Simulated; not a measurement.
Gas-phase electronic energies from the program, PBE0-D4/def2-TZVP geometries. CCSD(T)/CBS is the MP2 limit (def2-TZVPP, def2-QZVPP) plus CCSD(T) − MP2 in def2-TZVPP, frozen cores. Functionals use def2-TZVPP. Each species was taken in one conformer, which may not be the lowest.

Reaction (redistribution): `B[O][AlH][NH2]` + `CC[Si]O` → `B[O][AlH][OH]` + `CC[Si]N`

| level | ΔE (eV) |
| --- | --- |
| LDA (SPW92) | -0.27 |
| PBE-D4 | -0.27 |

What does CCSD(T)/CBS give? (An estimate is asked.)

The calculation gave: -0.28 eV. The listed levels differ from it by 0.01, 0.01 eV.

What do rigid-rotor, harmonic-oscillator terms from PBE0-D4/def2-TZVP frequencies (298.15 K, 1 bar) make of the CCSD(T)/CBS value? (An estimate is asked.)

The program gave: ΔZPE = +0.03 eV, ΔH = -0.26 eV, ΔS = -7 J/(mol·K), ΔG = -0.24 eV.

Largest T1 diagnostic among the species: 0.014.

Leaving LDA and LC-ωPBE aside and taking each functional with its dispersion term where it has one, the values, not all of them listed here, spread over 0.04 eV, from PBE-QIDH to B97M-V. At CCSD(T), def2-SVP lies −0.06 eV from the extrapolated value and def2-TZVPP +0.00 eV.

CCSD(T)/CBS has its own doubt, a few kJ/mol and more with outer-core shells, so smaller differences from it don't rank the levels.

Wall-clock times of runs on species here (8 to 11 atoms): PBE-D4/def2-TZVPP single point (4 runs), 1.6 to 3.9 s each; PBE0-D4/def2-TZVP vibrational analysis (4 runs), 71 s to 4.2 min each. They ran on 2 to 4 threads of various Arm Neoverse and Intel Xeon processors (where recorded). Some hosts were shared, and the program was a development build.
